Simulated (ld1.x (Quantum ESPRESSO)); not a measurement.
**Eu: excitation energies, all-electron against TM**

```json
{"Element": "Eu", "Generator": "ld1.x (Quantum ESPRESSO) 7.5", "Type": "norm-conserving Troullier–Martins (Kleinman–Bylander form)", "Functional": "LDA (PZ)", "Relativity": "scalar-relativistic", "Frozen core": "[Kr] 4d10 5s2", "Valence charge": "15", "Reference configuration": "4f7 5p6 5d1 6s1 6p0", "Partial waves": "6s (bound): rc 3.25 bohr; 5d (bound): rc 3.90 bohr; 4f (bound): rc 1.30 bohr; 5p (bound): rc 1.85 bohr", "Local potential": "the p channel", "Core correction": "a·sin(br)/r model core inside 1.10 bohr"}
```

Energies are relative to the spin-unpolarised reference configuration 4f7 5p6 5d1 6s1 6p0; without spin polarisation the order of configurations can differ from experiment. Spin-polarised rows fill each open shell by Hund’s rule, majority spin first. Not all tests gave a result: 6 of 9 tests not solved or not reliable. Left out of the table: 4f7 5p6 5d0 6s1 6p0 (solver errors, printed error -2.2 eV); 4f7 5p6 5d0 6s0 6p0 (solver errors, printed error -0.3 meV); 4f6 5p6 5d0 6s2 6p0 (solver errors, printed error -1736 eV); 4f7 5p5 5d0 6s2 6p0 (solver errors, printed error -1758 eV); 4f6 5p6 5d1 6s1 6p0 (solver errors, printed error -3.0 eV); 4f7 5p6 5d0 6s2 6p0 (spin-polarised) (solver errors, printed error -6.4 eV).

```tsv
valence configuration	charge	ΔE all-electron (eV)	error AE − PS (meV)
4f7 5p6 5d0 6s2 6p0	0	-2.168	-1.2
4f6 5p6 5d0 6s0 6p0	+3	40.217	+36
4f7 5p6 5d1 6s1 6p0 (spin-polarised)	0	-8.484	+6450
```

Levels in the configuration 4f7 5p6 5d1 6s1 6p0 (spin-polarised):

| level | all-electron (eV) | pseudo (eV) |
| --- | --- | --- |
| 4f up | -2.957 | -3.610 |
| 5p up | -23.386 | -23.343 |
| 5d up | -1.462 | -1.442 |
| 6s up | -3.721 | -3.703 |
| 5p down | -20.941 | -20.528 |

Note: ghost state, extra bound levels that the all-electron valence spectrum of the same l lacks: s at -8.1 eV. A true bound ghost makes a file unfit for plane-wave use.

The calculation behind this needed 3.4 s on one thread (processor not recorded).
